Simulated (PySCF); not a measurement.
Static response to an electric field

C2AuNOS (singlet state).
Geometry (PBE0-D3(BJ)/def2-SVP, Å), atoms numbered from 1 in this order:
```
atom  x, y, z in Å
Au1    0.0091    0.0062    0.8120
C2     0.0074    0.0124    2.7010
O3     0.0021    0.0118    3.8330
N4     0.0072   -0.0039   -1.1260
C5    -0.0053   -0.0095   -2.3166
S6    -0.0204   -0.0170   -3.9033
```

Level: CAM-B3LYP/def2-SVPD (PySCF), static field, nuclei fixed, core orbitals frozen in the response. The polarisability tensor in these axes (au):

```
x    55.33   0.00   0.59
y     0.00  55.33   0.57
z     0.59   0.57 189.02
```

Question: What are the eigenvalues, a third of the trace, and Δα (Δα² = ½Σ(αi − αj)² over the three pairs)?

Answer: Principal values 55.33, 55.33 and 189.03 au; mean 99.90 au = 14.80 Å³ = 16.47 × 10⁻⁴⁰ C²·m²/J; Δα = 133.70 au (134 % of the mean).

Question: What is the dipole moment, and where does it point?

Answer: (0.02, 0.03, 6.32) D, 6.32 D in size, pointing from the negative to the positive side. Measured along this direction, the outermost atoms are S6 at the negative end and O3 at the positive end.

Question: In TDDFT the mean static polarisability is Σ f/ω² over all singlet excitations (ω in hartree). How much of it do the 10 lowest give? Their energies (eV) and oscillator strengths: 3.78, 0.0000; 3.85, 0.0000; 3.85, 0.0000; 4.68, 0.7155; 5.51, 0.0417; 5.51, 0.0417; 5.72, 0.0000; 5.91, 0.0000; 5.91, 0.0000; 6.28, 0.0000.

Answer: They add up to 26.26 au, 26.3 % of the 99.90 au; the largest single term is 24.22 au, from the state at 4.68 eV. Terms in order: 0.00, 0.00, 0.00, 24.22, 1.02, 1.02, 0.00, 0.00, 0.00, 0.00 au. Higher excitations give the rest. The strengths listed sum to 0.799.

Question: Rayleigh depolarisation ratio (linearly polarised light, static tensor)?

Answer: ρ = 3Δα²/(45ᾱ² + 4Δα²) = 53624.7/(449071 + 71499.6) = 0.103.

Question: Find the Langevin capture rate constant for H3O+ (19.018 u) meeting this molecule (282.937 u), k = 2.342 × 10⁻⁹ cm³/s × √(α in Å³ / reduced mass in u).

Answer: The reduced mass is 17.82 u, so k = 2.13 × 10⁻⁹ cm³/s. The formula leaves out the permanent dipole, which adds to the capture rate.

Question: Molar refractivity from α?

Answer: Lorentz–Lorenz: R = (4π/3)N_A α = 2.5225 cm³/(mol·Å³) × 14.80 Å³ = 37.3 cm³/mol, in the limit of long wavelengths.

Isolated species at its PBE0-D3(BJ)/def2-SVP geometry, gas phase. Atoms past krypton carry effective core potentials; spin–orbit coupling is left out.

The TDDFT CAM-B3LYP/def2-SVPD run behind this (6 atoms in its input) took 53 s (wall time) on one thread (processor not recorded).
